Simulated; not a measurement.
Ra31+, configuration [Kr] 4d10 4f11 (the NIST ground configuration). Calculated with a radial shooting solver on a logarithmic mesh with Libxc functionals: Dirac Kohn-Sham, BLYP, spin-unpolarised, spherical densities, finite nucleus; open shells fill j = l - 1/2 first; Fermi nuclear charge, rms radius 5.7211 fm.

Radial electron density D(r) = 4 pi r^2 rho(r):

```
   r/bohr * D(r) (the largest magnitude, 168, reaches the edge; | marks zero)
0.0006419 |  *
0.0007237 |   *
0.0008225 |    *
0.0009274 |    *
 0.001046 |     *
 0.001179 |      *
 0.001329 |        *
 0.001511 |         *
 0.001703 |           *
 0.001921 |             *
 0.002165 |               *
 0.002442 |                 *
 0.002753 |                    *
 0.003129 |                       *
 0.003528 |                         *
 0.003977 |                            *
 0.004485 |                               *
 0.005056 |                                  *
 0.005747 |                                     *
 0.006479 |                                       *
 0.007306 |                                         *
 0.008237 |                                          *
 0.009287 |                                           *
  0.01056 |                                          *
   0.0119 |                                          *
  0.01342 |                                        *
  0.01513 |                                       *
  0.01706 |                                      *
  0.01939 |                                     *
  0.02186 |                                      *
  0.02465 |                                        *
  0.02779 |                                           *
  0.03133 |                                              *
  0.03533 |                                                  *
  0.04015 |                                                     *
  0.04527 |                                                      *
  0.05104 |                                                     *
  0.05755 |                                                  *
  0.06489 |                                              *
  0.07375 |                                            *
  0.08315 |                                           *
  0.09375 |                                             *
   0.1057 |                                                *
   0.1192 |                                                   *
   0.1355 |                                                  *
   0.1527 |                                              *
   0.1722 |                                       *
   0.1942 |                                 *
   0.2189 |                             *
   0.2488 |                             *
   0.2805 |                                *
   0.3163 |                                 *
   0.3566 |                               *
   0.4021 |                          *
   0.4533 |                  *
   0.5152 |           *
   0.5809 |     *
    0.655 |  *
   0.7385 |*
   0.8327 *
   0.9464 *
    1.067 *
    1.203 *
```

D(r) has 4 maxima, at r = 0.00959, 0.0449, 0.125, 0.316 bohr, and minima at 0.0194, 0.0799, 0.232 bohr, inside which lie 2.07, 10.99, 30.50 electrons.

Run time: the calculation behind this took 0.11 s (wall time) on one thread (processor not recorded).
